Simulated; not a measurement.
Reactions of `NC(F)O[SiH3]`.

Isolated molecules relaxed with PBE0-D4/def2-TZVP; ΔE leaves out vibrations. CBS: MP2 limit from def2 TZ/QZ plus the TZ coupled-cluster correction, frozen cores. This one scheme is used for every species. Functionals use def2-TZVPP. B3LYP here is the variant with VWN-RPA as its local correlation; programs differ in this. Each species was taken in one conformer, which may not be the lowest.

```
                                       reaction  r2SCAN-D4 (eV)  B3LYP-D4 (eV)  PBE-D4 (eV)  CCSD/CBS(def2) (eV)
        `NC(F)O[SiH3]` + H₂ → `NCO[SiH3]` + H–F           -0.31          -0.40        -0.38                -0.54
   `NC(F)O[SiH3]` + CH₃SH → `CSC(N)F` + silanol           -0.01           0.01        -0.07                -0.02
`NC(F)O[SiH3]` + `C=N` → `C=NC(F)O[SiH3]` + NH₃           -0.06          -0.05        -0.06                -0.05
          `NC(F)O[SiH3]` + H₂ → `NCF` + silanol           -0.51          -0.57        -0.55                -0.65
```

Give the CCSD(T)/CBS values in the same order. (An estimate is asked.)

The calculation gave: -0.51, -0.05, -0.07, -0.60 eV.

Largest T1 diagnostic: 0.013, for `C=NC(F)O[SiH3]`.

Wall times of runs on species here (2 to 12 atoms): PBE0-D4/def2-TZVPP single point (11 runs), 0.05 to 3.7 s each; PBE0-D4/def2-TZVP vibrational analysis (9 runs), 0.15 s to 2.6 min each. They ran on 2 to 4 threads of various AMD EPYC, Arm Neoverse and Intel Xeon processors (where recorded). Some hosts were shared, and the program was a development build.
